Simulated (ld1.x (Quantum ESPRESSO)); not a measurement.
**neptunium, TM: configuration errors across variants**

```json
{
  "Element": "neptunium (Np)",
  "Generator": "ld1.x (Quantum ESPRESSO) 7.5",
  "Type": "norm-conserving Troullier–Martins (Kleinman–Bylander form)",
  "Functional": "Wu–Cohen",
  "Relativity": "scalar-relativistic",
  "Frozen core": "[Rn]",
  "Valence charge": "7",
  "Reference configuration": "5f4 6d1 7s1 7p1",
  "Partial waves": "7s (bound): rc 2.55 bohr; 7p (bound): rc 3.95 bohr; 6d (bound): rc 2.90 bohr; 5f (bound): rc 1.70 bohr",
  "Local potential": "all-electron potential smoothed inside 2.15 bohr (lloc = -1)",
  "Core correction": "none"
}
```

All-electron excitation energies from the reference (eV): (1) 5f4 6d1 7s2 7p0 -3.352; (2) 5f4 6d1 7s1 7p0 3.501; (3) 5f4 6d1 7s0 7p0 15.689; (4) 5f4 6d2 7s1 7p0 -1.228; (5) 5f4 6d1.5 7s1.5 7p0 -2.306; (6) 5f4 6d2 7s0 7p0 5.118; (7) 5f5 6d0 7s2 7p0 -4.300.

Tests that are not counted but printed errors over 1 eV. “all radii scaled by about 0.77 (s 1.96, p 3.04, d 2.22, f 1.30 bohr); local potential all-electron potential smoothed inside 1.66 bohr (lloc = -1)”: 5f5 6d0 7s2 7p0 (solver errors, printed error -274 eV); 5f4 6d1.5 7s1.5 7p0 (solver errors, printed error -27.4 eV); 2 more.

A true bound ghost makes a file unfit for plane-wave use even where its test errors are small: the radial tests pick states by their node count and pass the ghost by. Where a test does run into it, the solver fails or the error is huge.

Errors AE − PS in meV (a dash: test not solved or not reliable):

| change | (1) | (2) | (3) | (4) | (5) | (6) | (7) | bound ghosts |
| --- | --- | --- | --- | --- | --- | --- | --- | --- |
| base | -1.7 | -21 | +6.5 | +7.5 | +0.1 | -8.2 | -329 | s, p |
| all radii scaled by about 0.77 (s 1.96, p 3.04, d 2.22, f 1.30 bohr); local potential all-electron potential smoothed inside 1.66 bohr (lloc = -1) | – | – | +171 | +23 | – | +168 | – | s, p |
| all radii scaled by about 0.84 (s 2.14, p 3.30, d 2.42, f 1.42 bohr); local potential all-electron potential smoothed inside 1.80 bohr (lloc = -1) | +48 | -16 | +53 | +21 | +21 | +50 | -9344 | s, p |
| all radii scaled by about 0.90 (s 2.28, p 3.54, d 2.60, f 1.52 bohr); local potential all-electron potential smoothed inside 1.92 bohr (lloc = -1) | +29 | -19 | +3.2 | +14 | +11 | -5.7 | -339 | s, p |
| all radii scaled by about 1.12 (s 2.86, p 4.44, d 3.26, f 1.92 bohr); local potential all-electron potential smoothed inside 2.42 bohr (lloc = -1) | -3.0 | -21 | +4.9 | +3.0 | -1.7 | -20 | -302 | s, p |
| all radii scaled by about 1.18 (s 3.00, p 4.66, d 3.42, f 2.00 bohr); local potential all-electron potential smoothed inside 2.54 bohr (lloc = -1) | -2.9 | -21 | +3.5 | +2.4 | -1.3 | -25 | -289 | s, p |
| all radii scaled by about 1.32 (s 3.38, p 5.22, d 3.84, f 2.24 bohr); local potential all-electron potential smoothed inside 2.84 bohr (lloc = -1) | -1.2 | -21 | +0.2 | +5.0 | +1.2 | -26 | -260 | s, p |
| all radii scaled by about 1.40 (s 3.58, p 5.54, d 4.06, f 2.38 bohr); local potential all-electron potential smoothed inside 3.02 bohr (lloc = -1) | +0.4 | -22 | -4.4 | +10 | +4.0 | -21 | -269 | s, p |

(1) Give the same row for: all radii scaled by about 1.26 (s 3.22, p 5.00, d 3.66, f 2.16 bohr); local potential all-electron potential smoothed inside 2.72 bohr (lloc = -1).

## Answers

(1) -1.6, -21, +1.4, +3.6, +0.4, -28, -267; bound ghosts: s, p.

Timing: 9 timed runs behind this needed 2.5 to 4.3 s of wall time each (median 2.8 s), on one thread (processor not recorded).
